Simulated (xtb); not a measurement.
Intended: H5OSi2, doublet, geometry from GFN2-xTB, GFN2-xTB with ALPB(water) (xtb).

xtb was given this input:
```
$ xtb mol.xyz --gfn 2 --chrg 0 --uhf 1 --alpb water --json

# file mol.xyz
8

Si    1.54379394   -0.43422342    0.39501136
O    -0.03710541   -0.09917460    0.23599515
Si   -1.43565834    0.41521007   -0.39304454
H     1,90743865   -1.40401670   -0.62842337
H     2.27646043    0.82369731    0.36453240
H    -1.24322432    1.78997057   -0.85374532
H    -1.76684789   -0.47438927   -1.50486579
H    -2.39088219    0.32432197    0.70700531
```

It wrote (shortened):

```
   ID    Z sym.   atoms
    1   14 Si     1, 3
    2    8 O      2
    3    1 H      4-8

           -------------------------------------------------
          |                Calculation Setup                |
           -------------------------------------------------

           -------------------------------------------------
          |                 G F N 2 - x T B                 |
           -------------------------------------------------

      * Solvation model:               ALPB
        Solvent                        water
        Parameter file                 internal GFN2-xTB/ALPB
        Dielectric constant                8.0200E+01
        Reference state                gsolv [1 M gas/solution]
        Free energy shift                  1.0808E-03 Eh       6.7819E-01 kcal/mol
        Temperature                        2.9815E+02 K
        Density                            1.0000E+00 kg/L
        Solvent mass                       1.8000E+01 g/mol
        Interaction kernel             P16
        Born radius scaling (c1)           1.4744E+00
        Born radii integrator          GBOBC
        Born offset                        0.0000E+00 a0       0.0000E+00 AA
        H-bond correction              true
        Ion screening                  false
        Surface tension                    1.0000E-05 Eh       1.5569E+01 dyn/cm
        Grid points                               230 per atom

          ...................................................
          :                      SETUP                      :
          :.................................................:
          :  # basis functions                  29          :
          :  # atomic orbitals                  27          :
          :  # shells                           13          :
          :  # electrons                        19          :
          :  max. iterations                   250          :
          :  Hamiltonian                  GFN2-xTB          :
          :  restarted?                      false          :
          :  GBSA solvation                   true          :
          :  PC potential                    false          :
          :  electronic temp.          300.0000000     K    :
          :  accuracy                    1.0000000          :
          :  -> integral cutoff          0.2500000E+02      :
          :  -> integral neglect         0.1000000E-07      :
          :  -> SCF convergence          0.1000000E-05 Eh   :
[...]
         :: total energy             -10.086322346131 Eh    ::
[...]

     #   Z          covCN         q      C6AA      α(0)
     1  14 Si       2.643     0.426   178.411    29.330
     2   8 O        1.540    -0.505    23.090     6.482
     3  14 Si       3.578     0.528    97.754    19.011
     4   1 H        0.901    -0.030     3.649     2.989
     5   1 H        0.920    -0.041     3.889     3.084
     6   1 H        0.919    -0.132     6.825     4.086
     7   1 H        0.919    -0.116     6.166     3.884
     8   1 H        0.919    -0.129     6.718     4.054

 Mol. C6AA /au·bohr⁶  :       1529.328984
 Mol. C8AA /au·bohr⁸  :      65389.986428
 Mol. α(0) /au        :         72.919116

Wiberg/Mayer (AO) data.
largest (>0.10) Wiberg bond orders for each atom

 ---------------------------------------------------------------------------
     #   Z sym  total        # sym  WBO       # sym  WBO       # sym  WBO
 ---------------------------------------------------------------------------
     1  14 Si   2.841 --     2 O    0.980     4 H    0.894     5 H    0.891
     2   8 O    2.279 --     3 Si   1.171     1 Si   0.980
     3  14 Si   3.900 --     2 O    1.171     7 H    0.885     8 H    0.884
                             6 H    0.884
     4   1 H    0.994 --     1 Si   0.894
     5   1 H    0.995 --     1 Si   0.891
     6   1 H    0.983 --     3 Si   0.884
     7   1 H    0.987 --     3 Si   0.885
     8   1 H    0.983 --     3 Si   0.884
 ---------------------------------------------------------------------------

Topologies differ in total number of bonds
Writing topology from bond orders to xtbtopo.mol

molecular dipole:
                 x           y           z       tot (Debye)
 q only:        0.893      -0.246       0.078
   full:        0.625       0.172      -0.137       1.684
molecular quadrupole (traceless):
                xx          xy          yy          xz          yz          zz
 q only:        3.232      -1.827      -1.783       1.698      -0.524      -1.449
  q+dip:        1.082       2.221      -0.649       0.738       0.700      -0.433
   full:        3.160       0.360      -1.895       0.034       0.386      -1.264

           -------------------------------------------------
          | TOTAL ENERGY              -10.086322346131 Eh   |
          | GRADIENT NORM               0.075645596757 Eh/α |
          | HOMO-LUMO GAP               1.884650758279 eV   |
           -------------------------------------------------

normal termination of xtb
```

**Question.** Why isn't this the intended calculation, and what should change?

**Answer.** A coordinate of atom 4 has a decimal comma. The run ends without an error, but with the wrong result: -10.08632 Eh against -10.11561 Eh for the correct input (18.38 kcal/mol). Signs: gap 1.88 eV in place of 2.32 eV; gradient norm 0.076 Eh/bohr in place of 0.007 Eh/bohr. Mend: use a decimal point.
```diff
-H     1,90743865   -1.40401670   -0.62842337
+H      1.90743865    -1.40401670    -0.62842337
```
